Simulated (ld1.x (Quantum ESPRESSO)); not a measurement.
# mendelevium (Md) RRKJ: all-electron and pseudo phase curves

mendelevium, norm-conserving RRKJ (Kleinman–Bylander form), made with ld1.x (Quantum ESPRESSO) 7.5 (PBE, scalar-relativistic). Core [Xe] 4f14 5d10 6s2, reference 5f13 6p6 6d0 7s2 7p0. Waves: 6p (bound): rc 2.25 bohr; 6d (bound, empty): rc 4.20 bohr; 5f (bound): rc 0.90 bohr; 7s (bound): rc 3.35 bohr. Local part: the s channel. Core correction: none. rho0 = 0.01.

The phase is arctan(r·u′/u) with u = r·R(r), unwrapped; energies in Ry, scanned from -4 to 5 Ry. A pole is an energy at which the radial function vanishes at the test radius. The pseudo phase is shifted by a multiple of π to meet the all-electron one at the reference energy, and phase errors are pseudo minus all-electron; the curves can meet again beyond the range given. Levels narrower than the energy grid can be missing from the lists of poles. n/a: not evaluated, since a narrow level or a reset projector energy made the automatic matching unsafe.

| channel | radius (bohr) | reference energy (Ry) | poles, all-electron | poles, pseudo | unbroken range about the reference energy with phases within 0.05 rad | phase error 1 Ry above the reference energy (rad) |
| --- | --- | --- | --- | --- | --- | --- |
| s | 4.55 | -0.30 | 0.04, 2.64 | 0.04, 2.21, 4.62 | below 0.8 | -0.034 |
| p | 4.55 | -1.86 | 0.80, 3.78 | 0.98, 4.54 | n/a | n/a |
| d | 4.55 | -0.03 | 0.19, 2.11 | 0.20, 2.47 | below 0.6 | +0.549 |
| f | 4.55 | -0.40 | 1.59, 4.12 | 1.82 | n/a | n/a |

Phases in the d channel:

```json
{"E (Ry)": "-4.00", "all-electron": "1.461", "pseudo": "1.461"}
{"E (Ry)": "-3.76", "all-electron": "1.457", "pseudo": "1.457"}
{"E (Ry)": "-3.52", "all-electron": "1.454", "pseudo": "1.454"}
{"E (Ry)": "-3.28", "all-electron": "1.449", "pseudo": "1.449"}
{"E (Ry)": "-3.04", "all-electron": "1.444", "pseudo": "1.444"}
{"E (Ry)": "-2.80", "all-electron": "1.439", "pseudo": "1.439"}
{"E (Ry)": "-2.56", "all-electron": "1.433", "pseudo": "1.433"}
{"E (Ry)": "-2.32", "all-electron": "1.426", "pseudo": "1.426"}
{"E (Ry)": "-2.08", "all-electron": "1.418", "pseudo": "1.418"}
{"E (Ry)": "-1.84", "all-electron": "1.408", "pseudo": "1.408"}
{"E (Ry)": "-1.60", "all-electron": "1.396", "pseudo": "1.396"}
{"E (Ry)": "-1.36", "all-electron": "1.381", "pseudo": "1.381"}
{"E (Ry)": "-1.12", "all-electron": "1.360", "pseudo": "1.361"}
{"E (Ry)": "-0.88", "all-electron": "1.331", "pseudo": "1.332"}
{"E (Ry)": "-0.64", "all-electron": "1.285", "pseudo": "1.286"}
{"E (Ry)": "-0.40", "all-electron": "1.190", "pseudo": "1.192"}
{"E (Ry)": "-0.16", "all-electron": "0.796", "pseudo": "0.799"}
{"E (Ry)": "0.08", "all-electron": "-1.348", "pseudo": "-1.346"}
{"E (Ry)": "0.32", "all-electron": "-1.700", "pseudo": "-1.689"}
{"E (Ry)": "0.56", "all-electron": "-1.892", "pseudo": "-1.859"}
{"E (Ry)": "0.80", "all-electron": "-2.308", "pseudo": "-2.147"}
{"E (Ry)": "1.04", "all-electron": "-3.728", "pseudo": "-3.151"}
{"E (Ry)": "1.28", "all-electron": "-4.377", "pseudo": "-4.189"}
{"E (Ry)": "1.52", "all-electron": "-4.555", "pseudo": "-4.465"}
{"E (Ry)": "1.76", "all-electron": "-4.639", "pseudo": "-4.577"}
{"E (Ry)": "2.00", "all-electron": "-4.693", "pseudo": "-4.639"}
{"E (Ry)": "2.24", "all-electron": "-4.735", "pseudo": "-4.681"}
{"E (Ry)": "2.48", "all-electron": "-4.774", "pseudo": "-4.714"}
{"E (Ry)": "2.72", "all-electron": "-4.819", "pseudo": "-4.742"}
{"E (Ry)": "2.96", "all-electron": "-4.881", "pseudo": "-4.770"}
{"E (Ry)": "3.20", "all-electron": "-4.994", "pseudo": "-4.801"}
{"E (Ry)": "3.44", "all-electron": "-5.327", "pseudo": "-4.838"}
{"E (Ry)": "3.68", "all-electron": "-6.782", "pseudo": "-4.890"}
{"E (Ry)": "3.92", "all-electron": "-7.492", "pseudo": "-4.980"}
{"E (Ry)": "4.16", "all-electron": "-7.660", "pseudo": "-5.190"}
{"E (Ry)": "4.40", "all-electron": "-7.733", "pseudo": "-6.009"}
{"E (Ry)": "4.64", "all-electron": "-7.776", "pseudo": "-7.239"}
{"E (Ry)": "4.88", "all-electron": "-7.806", "pseudo": "-7.556"}
```

Cost: the calculation behind this took 7.6 s on one thread (processor not recorded).
